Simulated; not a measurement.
Results of a calculation; reference values are marked as such.
All-electron atom: Os II in [Xe] 4f14 5d6 6s1 (the NIST ground configuration). Code: a radial shooting solver on a logarithmic mesh with Libxc functionals. Model: scalar-relativistic Kohn-Sham, LDA (Slater exchange, Perdew-Zunger correlation), spin-polarised, spherical densities, point nucleus; open shells are filled with parallel spins first (spin-orbit coupling, left out, can overturn this in heavy ions).

Local quantities along the radius. ELF = 1/(1 + alpha^2) is the electron localisation function; alpha = (tau - tau_W)/tau_unif compares the Pauli kinetic energy density with that of the uniform gas (summed over spins). tau is taken from the large components.

```
   r/bohr * ELF (the largest magnitude, 0.999, reaches the edge; | marks zero)
 0.001211 |                                                      *
 0.001641 |                                                      *
 0.002206 |                                                      *
  0.00299 |                                                      *
 0.004052 |                                                      *
 0.005491 |                                                      *
 0.007442 |                                                     *
  0.01009 |                                                    *
  0.01367 |                                             *
  0.01853 |                            *
  0.02491 |                 *
  0.03376 |                        *
  0.04575 |                                      *
    0.062 |                                      *
  0.08403 |                      *
   0.1139 |                      *
   0.1543 |                                      *
   0.2092 |                              *
   0.2812 |              *
   0.3811 |                                   *
   0.5166 |                                   *
   0.7001 |                   *
   0.9488 |                        *
    1.286 |                                 *
    1.743 |                         *
    2.362 |                   *
    3.175 |                *
    4.303 |       *
    5.832 |*
    7.904 *
```

On this mesh the ELF has minima near r = 0.025, 0.098, 0.28, 0.81 bohr, which separate the shells, and maxima near 0.053 (0.74), 0.18 (0.71), 0.44 (0.71), 1.3 (0.62).

Time and hardware: the calculation behind this took 0.42 s of wall time on one thread (processor not recorded).
